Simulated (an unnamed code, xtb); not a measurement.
**CH2ClF3Si: where a starting geometry ends**

The starting geometry of this gas-phase singlet has its atoms placed at random.

```xyz
8

C     0.5544    0.4082    1.9148
Cl    2.1237   -0.2873   -0.4756
F     0.5956   -0.4058   -0.7651
F     1.7433   -0.1778    1.6008
F     0.4827    0.3991   -1.2988
Si    1.0634   -1.4990    0.9268
H     0.8995   -0.5517    2.0953
H     1.5742    0.9362    1.0294
```

Task: Guess where an optimisation with r2SCAN-D4/def2-SVP ends from this start.

Result: It ends as `FC[Si](F)(F)Cl`. Contacts that open: Cl2–F3 (1.56 → 2.97 Å), F3–F5 (0.97 → 2.59 Å), F4–Si6 (1.63 → 2.67 Å), F4–H7 (1.05 → 2.04 Å), Si6–H7 (1.51 → 2.48 Å). Contacts that close: C1–Si6 (2.21 → 1.87 Å), C1–H8 (1.45 → 1.11 Å), F3–Si6 (2.07 → 1.61 Å), F5–Si6 (2.98 → 1.61 Å).

The energy falls by 47.03 eV over 26 steps:

```json
{"step": "1", "E − E(last) (eV)": "47.033"}
{"step": "4", "E − E(last) (eV)": "17.053"}
{"step": "7", "E − E(last) (eV)": "11.434"}
{"step": "9", "E − E(last) (eV)": "8.534"}
{"step": "12", "E − E(last) (eV)": "5.359"}
{"step": "15", "E − E(last) (eV)": "0.723"}
{"step": "18", "E − E(last) (eV)": "0.042"}
{"step": "20", "E − E(last) (eV)": "0.027"}
{"step": "23", "E − E(last) (eV)": "0.001"}
{"step": "26", "E − E(last) (eV)": "0.000"}
```

Final geometry (Å):

```xyz
8

C     1.0294    0.1883    1.5775
Cl    3.0239   -0.5251   -0.8686
F     0.4133   -1.8402   -0.3522
F     1.7869   -0.6508    2.3780
F     0.2823    0.6346   -1.1076
Si    1.1089   -0.4008   -0.1942
H    -0.0180    0.1927    1.9339
H     1.4100    1.2231    1.6608
```

From the same start GFN2-xTB reaches the same bonding as this run.

From so rough a start the end depends on the optimiser's path, so another program may land elsewhere. No frequencies were run, so the end isn't proven a minimum. Run with the unnamed code, 40 s on 2 threads of Intel(R) Xeon(R) 6975P-C (Granite Rapids), on a shared host.
